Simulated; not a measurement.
Task: All-electron atom: Po+ in [Hg] 6p2 7p1 (not the ground configuration). All-electron calculation, Dirac Kohn-Sham, PBEsol, spin-unpolarised, spherical densities, finite nucleus; open shells fill j = l - 1/2 first; Fermi nuclear charge, rms radius 5.5628 fm. Program: a radial shooting solver on a logarithmic mesh with Libxc functionals.

Spin-orbit splittings of the eigenvalues, e(l+1/2) - e(l-1/2), with zeta = 2 splitting/(2l+1) and mean radii in bohr:

| shell | occ. | splitting (eV) | zeta (eV) | <r> j=l-1/2 | <r> j=l+1/2 |
|---|---|---|---|---|---|
| 2p | 6 | 2455 | 1637 | 0.05292 | 0.06209 |
| 3p | 6 | 551.5 | 367.6 | 0.1587 | 0.1754 |
| 3d | 10 | 116.5 | 46.60 | 0.1521 | 0.1572 |
| 4p | 6 | 136.9 | 91.27 | 0.3705 | 0.4054 |
| 4d | 10 | ? | ? | 0.4080 | 0.4190 |
| 4f | 14 | 5.979 | 1.708 | 0.4261 | 0.4322 |
| 5p | 6 | 27.22 | 18.15 | 0.8591 | 0.9469 |
| 5d | 10 | 3.461 | 1.384 | 1.150 | 1.189 |
| 6p | 2 | 3.117 | 2.078 | 2.329 | 2.606 |
| 7p | 1 | 0.4338 | 0.2892 | 6.133 | 6.545 |

Estimate the 4d splitting.

Result: 25.55 eV (zeta = 10.22 eV).

The calculation behind this took 0.24 s of wall time on one thread (processor not recorded).
